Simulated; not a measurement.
## Nudged elastic band run: C2H11AlN2Si

Input file:

```yaml
crystal:
  periodic: [false, false, false]
  atoms:
    - { symbol: C, position_ang: [-1.636759, -1.247172, -0.583984] }
    - { symbol: Si, position_ang: [-0.08357, -0.688093, 0.329069] }
    - { symbol: "N", position_ang: [0.377674, -1.969109, 1.446402] }
    - { symbol: "N", position_ang: [1.288621, 0.036673, -0.520131] }
    - { symbol: C, position_ang: [1.0121, 1.488966, -0.880982] }
    - { symbol: Al, position_ang: [0.113944, 2.294993, 0.6565] }
    - { symbol: H, position_ang: [-1.433477, -2.106632, -1.244488] }
    - { symbol: H, position_ang: [-2.041758, -0.431624, -1.20558] }
    - { symbol: H, position_ang: [-2.41836, -1.547706, 0.133656] }
    - { symbol: H, position_ang: [-0.471916, 0.520986, 1.143237] }
    - { symbol: H, position_ang: [1.406695, -1.92782, 1.675925] }
    - { symbol: H, position_ang: [0.220572, -2.92882, 1.038179] }
    - { symbol: H, position_ang: [1.588641, -0.505957, -1.380417] }
    - { symbol: H, position_ang: [0.41215, 1.570171, -1.81991] }
    - { symbol: H, position_ang: [1.989354, 1.969582, -1.108878] }
    - { symbol: H, position_ang: [-1.259576, 2.89751, 0.454736] }
    - { symbol: H, position_ang: [0.916466, 2.573651, 1.906764] }
basis:
  gaussian: { orbitals: STO-3G }
hamiltonian:
  xc: pbe
  dispersion: d4
neb:
  order_check: false
  images: 5
  f_tol: 0.05
  max_iterations: 60
  final_atoms:
    - { symbol: C, position_ang: [-1.64106363, -1.2510999, -0.5866273] }
    - { symbol: Si, position_ang: [-0.10889918, -0.67274382, 0.34954431] }
    - { symbol: "N", position_ang: [0.30684914, -1.91344602, 1.53183214] }
    - { symbol: "N", position_ang: [1.29526726, -0.00061096, -0.49172326] }
    - { symbol: C, position_ang: [1.05071387, 1.44251853, -0.90870649] }
    - { symbol: Al, position_ang: [0.14739246, 2.3153002, 0.58802062] }
    - { symbol: H, position_ang: [-2.04917596, -0.43856496, -1.21024075] }
    - { symbol: H, position_ang: [-2.42852523, -1.56703102, 0.11807712] }
    - { symbol: H, position_ang: [-1.41511955, -2.10389854, -1.2486598] }
    - { symbol: H, position_ang: [-0.5041375, 0.57141424, 1.10452596] }
    - { symbol: H, position_ang: [1.33316542, -1.87372636, 1.7765886] }
    - { symbol: H, position_ang: [0.15164883, -2.88547246, 1.1508652] }
    - { symbol: H, position_ang: [1.60149049, -0.57785943, -1.32703591] }
    - { symbol: H, position_ang: [0.4666438, 1.50123584, -1.85938744] }
    - { symbol: H, position_ang: [2.03990493, 1.89758563, -1.13800202] }
    - { symbol: H, position_ang: [-1.20235695, 2.95596551, 0.34562047] }
    - { symbol: H, position_ang: [0.9370028, 2.60003252, 1.84540655] }
  initial_path:
    images:
      - { positions_ang: [[-1.636759, -1.247172, -0.583984], [-0.08357, -0.688093, 0.329069], [0.377674, -1.969109, 1.446402], [1.288621, 0.036673, -0.520131], [1.0121, 1.488966, -0.880982], [0.113944, 2.294993, 0.6565], [-1.433477, -2.106632, -1.244488], [-2.041758, -0.431624, -1.20558], [-2.41836, -1.547706, 0.133656], [-0.471916, 0.520986, 1.143237], [1.406695, -1.92782, 1.675925], [0.220572, -2.92882, 1.038179], [1.588641, -0.505957, -1.380417], [0.41215, 1.570171, -1.81991], [1.989354, 1.969582, -1.108878], [-1.259576, 2.89751, 0.454736], [0.916466, 2.573651, 1.906764]] }
      - { positions_ang: [[-1.56204121, -1.32698611, -0.70396958], [-0.19813343, -0.71652698, 0.36710179], [0.26948203, -2.01982789, 1.45874038], [1.23044968, 0.04719435, -0.41688079], [0.91137098, 1.44448806, -0.85608435], [0.32002884, 2.46859447, 0.64006875], [-1.29213238, -1.81044304, -1.46393408], [-2.19098966, -0.63310988, -1.09169859], [-2.11347734, -1.89692749, -0.16610426], [-0.72316991, 0.40646628, 1.18084391], [1.16437241, -1.85539986, 1.87205444], [0.38559294, -2.86381822, 1.00491489], [1.5108263, -0.51238041, -1.25178463], [0.17700116, 1.50144334, -1.64930681], [1.8225385, 1.85752095, -1.24578289], [-1.03063813, 3.16649229, 0.60193713], [1.29972024, 2.74281915, 1.75998268]] }
      - { positions_ang: [[-1.48732341, -1.40680023, -0.82395516], [-0.31269687, -0.74496096, 0.40513458], [0.16129005, -2.07054679, 1.47107877], [1.17227835, 0.05771571, -0.31363059], [0.81064196, 1.40001012, -0.8311867], [0.52611367, 2.64219593, 0.6236375], [-1.15078776, -1.51425408, -1.68338016], [-2.34022132, -0.83459576, -0.97781717], [-1.80859468, -2.24614897, -0.46586452], [-0.97442382, 0.29194655, 1.21845082], [0.92204981, -1.78297973, 2.06818387], [0.55061388, -2.79881645, 0.97165079], [1.4330116, -0.51880382, -1.12315225], [-0.05814768, 1.43271568, -1.47870362], [1.655723, 1.7454599, -1.38268778], [-0.80170026, 3.43547459, 0.74913826], [1.68297448, 2.9119873, 1.61320136]] }
      - { positions_ang: [[-1.41260562, -1.48661434, -0.94394073], [-0.4272603, -0.77339495, 0.44316737], [0.05309808, -2.12126568, 1.48341715], [1.11410703, 0.06823706, -0.21038038], [0.70991293, 1.35553219, -0.80628904], [0.73219851, 2.8157974, 0.60720625], [-1.00944314, -1.21806512, -1.90282625], [-2.48945298, -1.03608165, -0.86393576], [-1.50371202, -2.59537046, -0.76562479], [-1.22567772, 0.17742683, 1.25605773], [0.67972722, -1.71055959, 2.26431331], [0.71563482, -2.73381467, 0.93838668], [1.35519689, -0.52522722, -0.99451988], [-0.29329652, 1.36398802, -1.30810043], [1.48890751, 1.63339884, -1.51959267], [-0.5727624, 3.70445688, 0.89633939], [2.06622872, 3.08115545, 1.46642005]] }
      - { positions_ang: [[-1.48875829, -1.40810953, -0.82483626], [-0.32113993, -0.73984457, 0.41195969], [0.13768176, -2.05199246, 1.49955548], [1.17449377, 0.04528772, -0.30416134], [0.82351325, 1.38452763, -0.84042819], [0.53726316, 2.648965, 0.60081104], [-1.35602075, -0.95823173, -1.67196441], [-2.46914373, -1.21306477, -0.53659813], [-1.4741812, -2.43154648, -0.92663646], [-0.98516432, 0.30875597, 1.20554714], [0.89753996, -1.76494851, 2.10173841], [0.52763949, -2.78436727, 1.00921285], [1.43729476, -0.54277129, -1.10535856], [-0.03998308, 1.40973729, -1.49186277], [1.67257331, 1.72146111, -1.39239578], [-0.78262725, 3.45495976, 0.71276642], [1.68982008, 2.92078114, 1.59274888]] }
      - { positions_ang: [[-1.56491096, -1.32960471, -0.70573178], [-0.21501955, -0.70629419, 0.380752], [0.22226545, -1.98271924, 1.51569381], [1.23488052, 0.02233838, -0.3979423], [0.93711356, 1.41352308, -0.87456734], [0.34232781, 2.4821326, 0.59441583], [-1.70259836, -0.69839835, -1.44110258], [-2.44883448, -1.3900479, -0.20926051], [-1.44465037, -2.26772251, -1.08764813], [-0.74465091, 0.4400851, 1.15503655], [1.11535269, -1.81933743, 1.93916351], [0.33964416, -2.83491986, 1.08003903], [1.51939262, -0.56031536, -1.21619723], [0.21333036, 1.45548657, -1.67562511], [1.85623912, 1.80952337, -1.2651989], [-0.9924921, 3.20546263, 0.52919344], [1.31341144, 2.76040683, 1.71907771]] }
      - { positions_ang: [[-1.64106363, -1.2510999, -0.5866273], [-0.10889918, -0.67274382, 0.34954431], [0.30684914, -1.91344602, 1.53183214], [1.29526726, -0.00061096, -0.49172326], [1.05071387, 1.44251853, -0.90870649], [0.14739246, 2.3153002, 0.58802062], [-2.04917596, -0.43856496, -1.21024075], [-2.42852523, -1.56703102, 0.11807712], [-1.41511955, -2.10389854, -1.2486598], [-0.5041375, 0.57141424, 1.10452596], [1.33316542, -1.87372636, 1.7765886], [0.15164883, -2.88547246, 1.1508652], [1.60149049, -0.57785943, -1.32703591], [0.4666438, 1.50123584, -1.85938744], [2.03990493, 1.89758563, -1.13800202], [-1.20235695, 2.95596551, 0.34562047], [0.9370028, 2.60003252, 1.84540655]] }
```

Command:

```bash
$ dft run input.yaml --threads 1 --pin off --max-ram 2048MiB --backend cpu --events-out ev --progress --plain --runs-dir out
```

Output, in part (warnings, iteration lines, the closing report on the highest movable image, with atoms numbered from 0):

```
NEB end point (image 0): max|allowed force component| = 1.034e-2 eV/Å (the criterion of neb.relax_end_points is 1.000e-2)
NEB end point (image 6): max|allowed force component| = 1.155e-2 eV/Å (the criterion of neb.relax_end_points is 1.000e-2)
NEB iter   1: max|band force component| = 9.447e0 eV/Å  barrier→ = 2.1827 eV  barrier← = 2.1824 eV  Δτ_max = 0.2000 Å  (163 SCF iters)
NEB iter   2: max|band force component| = 9.954e-1 eV/Å  barrier→ = 0.3391 eV  barrier← = 0.3388 eV  Δτ_max = 0.1233 Å  (122 SCF iters)
NEB iter   3: max|band force component| = 3.246e-1 eV/Å  barrier→ = 0.2790 eV  barrier← = 0.2787 eV  CI = image 3  Δτ_max = 0.2000 Å  (125 SCF iters)
NEB iter   4: max|band force component| = 4.437e-1 eV/Å  barrier→ = 0.2487 eV  barrier← = 0.2484 eV  CI = image 3  Δτ_max = 0.1004 Å  (123 SCF iters)
NEB iter   5: max|band force component| = 4.763e-1 eV/Å  barrier→ = 0.2331 eV  barrier← = 0.2328 eV  CI = image 3  Δτ_max = 0.1006 Å  (123 SCF iters)
NEB iter   6: max|band force component| = 4.223e-1 eV/Å  barrier→ = 0.2104 eV  barrier← = 0.2102 eV  CI = image 3  Δτ_max = 0.1004 Å  (123 SCF iters)
NEB iter   7: max|band force component| = 3.621e-1 eV/Å  barrier→ = 0.1825 eV  barrier← = 0.1822 eV  CI = image 3  Δτ_max = 0.1008 Å  (122 SCF iters)
NEB iter   8: max|band force component| = 8.886e-1 eV/Å  barrier→ = 0.1509 eV  barrier← = 0.1506 eV  CI = image 3  Δτ_max = 0.0500 Å  (123 SCF iters)
NEB iter   9: max|band force component| = 3.429e-1 eV/Å  barrier→ = 0.1409 eV  barrier← = 0.1407 eV  CI = image 3  Δτ_max = 0.1003 Å  (130 SCF iters)
NEB iter  10: max|band force component| = 3.197e-1 eV/Å  barrier→ = 0.1069 eV  barrier← = 0.1066 eV  CI = image 3  Δτ_max = 0.2000 Å  (119 SCF iters)
NEB iter  11: max|band force component| = 3.761e-1 eV/Å  barrier→ = 0.0591 eV  barrier← = 0.0588 eV  CI = image 3  Δτ_max = 0.1704 Å  (122 SCF iters)
NEB iter  12: max|band force component| = 7.972e-1 eV/Å  barrier→ = 0.0469 eV  barrier← = 0.0467 eV  CI = image 2  Δτ_max = 0.1920 Å  (122 SCF iters)
NEB iter  13: max|band force component| = 5.281e-1 eV/Å  barrier→ = 0.1260 eV  barrier← = 0.1258 eV  CI = image 3  Δτ_max = 0.1516 Å  (123 SCF iters)
NEB iter  14: max|band force component| = 9.231e-1 eV/Å  barrier→ = 0.0357 eV  barrier← = 0.0355 eV  CI = image 2  Δτ_max = 0.1986 Å  (122 SCF iters)
NEB iter  15: max|band force component| = 5.866e-1 eV/Å  barrier→ = 0.0335 eV  barrier← = 0.0333 eV  CI = image 3  Δτ_max = 0.1735 Å  (122 SCF iters)
NEB iter  16: max|band force component| = 1.172e-1 eV/Å  barrier→ = 0.0298 eV  barrier← = 0.0295 eV  CI = image 3  Δτ_max = 0.0795 Å  (114 SCF iters)
NEB iter  17: max|band force component| = 6.995e-2 eV/Å  barrier→ = 0.0302 eV  barrier← = 0.0299 eV  CI = image 3  Δτ_max = 0.0361 Å  (124 SCF iters)
NEB iter  18: max|band force component| = 3.089e-2 eV/Å  barrier→ = 0.0303 eV  barrier← = 0.0300 eV  CI = image 3  Δτ_max = 0.0000 Å  (233 SCF iters)
Total energy: -19457.64042163 eV, -715.0550966327 hartree
Atom 0 at    -1.638476    -1.239310    -0.609561 Å, force     0.020265     0.014362     0.010915 eV/Å
Atom 1 at    -0.111496    -0.674511     0.353559 Å, force     0.002637    -0.028030    -0.017400 eV/Å
Atom 2 at     0.283244    -1.932447     1.527518 Å, force     0.006995    -0.000182    -0.003948 eV/Å
Atom 3 at     1.306097    -0.003399    -0.472672 Å, force    -0.002580     0.006145    -0.002229 eV/Å
Atom 4 at     1.060229     1.440310    -0.892163 Å, force    -0.000273    -0.002474     0.004697 eV/Å
Atom 5 at     0.137390     2.313486     0.592019 Å, force    -0.005465     0.007579    -0.000464 eV/Å
Atom 6 at    -1.474206    -1.168451    -1.697960 Å, force    -0.005667    -0.004227     0.001537 eV/Å
Atom 7 at    -2.511451    -0.613685    -0.361868 Å, force    -0.006521    -0.003930    -0.002337 eV/Å
Atom 8 at    -1.892634    -2.285266    -0.370222 Å, force    -0.004641    -0.000912    -0.006091 eV/Å
Atom 9 at    -0.492074     0.559643     1.128263 Å, force     0.004414     0.018338    -0.001506 eV/Å
Atom 10 at     1.296489    -1.866616     1.819455 Å, force    -0.002122     0.001442     0.003458 eV/Å
Atom 11 at     0.185025    -2.896428     1.107261 Å, force    -0.004161     0.004333     0.002200 eV/Å
Atom 12 at     1.609471    -0.577895    -1.311986 Å, force    -0.002402    -0.004967     0.005337 eV/Å
Atom 13 at     0.484601     1.497217    -1.848136 Å, force     0.004048    -0.001173     0.003960 eV/Å
Atom 14 at     2.050550     1.897754    -1.111823 Å, force    -0.003957    -0.000620    -0.002809 eV/Å
Atom 15 at    -1.222988     2.925392     0.335112 Å, force    -0.001099    -0.000905     0.002968 eV/Å
Atom 16 at     0.911030     2.623805     1.853302 Å, force     0.000528    -0.004779     0.001712 eV/Å
Dipole moment:    -0.011992    -0.513150    -0.359980 e Å
```

The forces met the threshold. A vibrational analysis at the climbing image gives one clearly imaginary mode, 106i cm⁻¹: a first-order saddle point. Limits of this set-up: minimal basis.

Final band (atoms are numbered from 1 in the order of the input):

| image | path coordinate (Å) | energy (kcal/mol) | dihedral H7–C1–Si2–N4 (°) |
| --- | --- | --- | --- |
| 0 | 0.00 | 0.0 | 67 |
| 1 | 0.63 | 0.2 | 47 |
| 2 | 1.26 | 0.5 | 26 |
| 3 | 1.88 | 0.7 | 5 |
| 4 | 2.50 | 0.5 | -16 |
| 5 | 3.12 | 0.1 | -36 |
| 6 | 3.74 | 0.0 | -56 |

The run took 5.4 min on 1 thread of Arm Neoverse V2 (shared host), peak memory 0.23 GiB.
